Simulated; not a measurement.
The osmium ion Os18+, 58 electrons, occupied as [Kr] 4d10 4f12.

All-electron calculation, Dirac Kohn-Sham, BLYP, spin-unpolarised, spherical densities, finite nucleus; open shells fill j = l - 1/2 first; Fermi nuclear charge, rms radius 5.4126 fm. Program: a radial shooting solver on a logarithmic mesh with Libxc functionals.

Energy parts (Ry):
part                       energy
total                 -34316.6579
kinetic                38954.6442
electron-nucleus      -84146.9046
Hartree                11528.7333
exchange-correlation    -653.1308

Orbitals (lengths in bohr, moments of r in powers of bohr; <r^-3> diverges for s and p1/2):
1s1/2: occ. 2; eigenvalue (Ry) -5451.668
2s1/2: occ. 2; eigenvalue (Ry) -974.5369
2p1/2: occ. 2; eigenvalue (Ry) -934.7073
2p3/2: occ. 4; eigenvalue (Ry) -822.0825; <r^-3> 17930
3s1/2: occ. 2; eigenvalue (Ry) -250.2569
3p1/2: occ. 2; eigenvalue (Ry) -232.3818
3p3/2: occ. 4; eigenvalue (Ry) -207.7881; <r^-3> 4106
3d3/2: occ. 4; eigenvalue (Ry) -177.7609; <r^-3> 713.4
3d5/2: occ. 6; eigenvalue (Ry) -172.4278; <r^-3> 600.8
4s1/2: occ. 2; eigenvalue (Ry) -76.23938
4p1/2: occ. 2; eigenvalue (Ry) -68.69318
4p3/2: occ. 4; eigenvalue (Ry) -62.76677; <r^-3> 994.8
4d3/2: occ. 4; eigenvalue (Ry) -50.31708; <r^-3> 155.5
4d5/2: occ. 6; eigenvalue (Ry) -49.19102; <r^-3> 128.7
4f5/2: occ. 6; eigenvalue (Ry) -33.25990; <r^-3> 27.41
4f7/2: occ. 6; eigenvalue (Ry) -33.01621; <r^-3> 26.26

The highest occupied level is 4f7/2 at -449.21 eV. The electron density at the nucleus is 1.674e+06 e/bohr^3. Summed over all electrons, <r^2> = 8.685 bohr^2, which gives a Langevin (diamagnetic) susceptibility term of -6.88 x 10^-6 cm^3/mol. The density falls to 0.001 e/bohr^3 at r = 1.59 bohr.

Time and hardware: the run behind this took 0.11 s of wall time on one thread (processor not recorded).
